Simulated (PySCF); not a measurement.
**What settings do to a single point of Bi(CN)3**

The sound run of Bi(CN)3 (singlet) uses PySCF 2.14.0, RKS B3LYP, Bi def2-SVP with ECP60, C def2-SVP, N def2-SVP; non-relativistic Hamiltonian with scalar-relativistic core potentials where named; density fitting; no spin-orbit coupling, grid (50, 194), threshold 1e-8 Eh and 55 cycles, at the relaxed geometry:

```xyz
7

Bi    0.0000    0.0000   -1.1835
C     1.8799    0.0000    0.0376
N     2.9203    0.0000    0.5556
C    -0.9399    1.6280    0.0376
N    -1.4601    2.5290    0.5556
C    -0.9399   -1.6280    0.0376
N    -1.4601   -2.5290    0.5556
```

There Bi1 has a Mulliken charge of 1.00 e and the dipole about the centre of mass is 6.40 D. Each run below changes one thing and starts from free metal ions and neutral atoms unless it says otherwise; with 55 cycles, smearing, a level shift and second-order steps follow where DIIS fails, and their cycles count. Energy shifts count from the sound run.

| change | outcome | cycles | energy shift (eV) | largest force component (eV/Å) | charge on Bi1 (e) | dipole about the centre of mass (D) |
| --- | --- | --- | --- | --- | --- | --- |
| threshold 1e-05 | converged | 7 | 0.0000 | 0.00 | 1.00 | 6.40 |
| start from a density of up to 30 smeared cycles (not counted) | converged | 7 | 0.0000 | 0.00 | 1.00 | 6.40 |
| grid (10, 14) | converged | 9 | 18.51 | 3.79 | 0.96 | 6.66 |
| all coordinates × 1.05 | converged | 9 | 0.74 | 5.17 | 1.09 | 7.12 |

Q: How does the run with this change end: C6 put 1.1 Å from Bi1, limit 70 cycles?

A: outcome converged, cycles 25, energy shift (eV) 65.60, largest force component (eV/Å) 162.96, charge on Bi1 (e) 1.03, dipole about the centre of mass (D) 6.24.

Unsound on purpose, so not properties of the compound: grid (10, 14); C6 put 1.1 Å from Bi1, limit 70 cycles.

Forces carry noise of the integration grid, about 0.01 to 0.03 eV/Å.

Cost: 7 timed runs behind this (inputs of 7 atoms) needed 2.7 to 75 s of wall time each (median 4.1 s), on 2 threads of Arm Neoverse V1. The hosts were shared, so the times are rough.
